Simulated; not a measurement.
Reactions of FH₃SeSi, SMILES `F[SiH2][SeH]`.

Program: an electronic-structure code. Geometries: PBE0-D4/def2-TZVP. ΔE: electronic, gas phase. CCSD(T)/CBS adds triple-zeta CCSD(T) − MP2 to the extrapolated MP2 energy (def2 sets, frozen cores). This one scheme is used for every species, atoms too. DFT in def2-TZVPP. B3LYP here is the variant with VWN-RPA as its local correlation; programs differ in this. Open shells (•) are unrestricted, without spin–orbit coupling. Spin–orbit coupling would lower the free atoms: a little for Cl. For Se outer-core shells are correlated without core-valence functions, so the limit isn't a true one: a few kJ/mol of doubt a bond, and 10 to 20 or more in all where bonds break to atoms. Scalar relativity is left out up to krypton. Each species was taken in one conformer, which may not be the lowest.

```csv
reaction,ωB97X-V (kJ/mol),B2PLYP (kJ/mol),B3LYP-D4 (kJ/mol),CCSD(T)/CBS(def2) (kJ/mol)
`F[SiH2][SeH]` + `[OH][AlH][OH]` → `[OH][Al]([OH])[SeH]` + `F[SiH3]`,-44,-46,-44,-47
`F[SiH2][SeH]` + `[CH3]`• → `F[SiH][SeH]`• + CH₄,-62,-63,-68,-58
`F[SiH2][SeH]` + H₂ → `[SiH3][SeH]` + H–F,116,118,118,115
`F[SiH2][SeH]` + PH₃ → `P[SeH]` + `F[SiH3]`,52,50,49,53
`F[SiH2][SeH]` + Cl• → `F[SiH][SeH]`• + HCl,-34,-37,-41,-36
`F[SiH2][SeH]` + `N=CF` → `F/C=N/[SiH2]F` + H₂Se,-2,-5,-5,2
```

Largest T1 diagnostic: 0.013, for `F/C=N/[SiH2]F`.

Wall times of runs on species here (2 to 8 atoms): PBE0-D4/def2-TZVPP single point (16 runs), 0.05 to 9 s each; PBE0-D4/def2-TZVP vibrational analysis (16 runs), 0.15 s to 3.5 min each. They ran on 2 to 4 threads of various AMD EPYC, Arm Neoverse and Intel Xeon processors (where recorded). Some hosts were shared, so the times are rough. The program was a development build.
